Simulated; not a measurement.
Kinetic energies: the exact non-interacting value of the Kohn-Sham orbitals and orbital-free approximations, in hartree. Species: S4+ [Ne] 3s2; P4+ [Ne] 3s1; Al2+ [Ne] 3s1; Ho66+ 1s1; Po+ [Hg] 6p3. Calculated with a radial shooting solver on a logarithmic mesh with Libxc functionals: non-relativistic Kohn-Sham, exchange-only PBE, spin-polarised, spherical densities, point nucleus. Every spin shell is full or empty, so the densities are truly spherical. Functionals are evaluated on that one density, not self-consistently.

functional,S4+,P4+,Al2+,Ho66+,Po+
exact,393.243,336.600,240.932,2244.06,20674.8
Thomas-Fermi,364.41,311.67,222.32,2059.6,19738
von Weizsacker,242.48,211.71,156.63,2244.1,7199.4
TF + vW,606.88,523.38,378.95,4303.6,26937
TF + vW/9,391.35,335.19,239.72,2308.9,20538
TF + vW/5,412.90,354.01,253.65,2508.4,21177
LC94,394.02,337.39,241.26,2297.3,20682
APBEK,394.53,337.81,241.58,2293.7,20687
revAPBEK,395.98,339.10,242.56,2313.7,20714
Perdew 92,391.40,335.24,239.76,2309.4,20539
Thakkar,393.25,336.79,240.93,2301.5,20513
Pearson,387.02,331.18,236.50,2194.5,20507
PG1,493.02,424.84,306.63,3489.5,23193
Ernzerhof,393.93,337.70,241.59,2398.2,20580

Timing: 5 timed runs behind this took 0.08 to 0.43 s of wall time each (median 0.17 s), on one thread (processor not recorded).
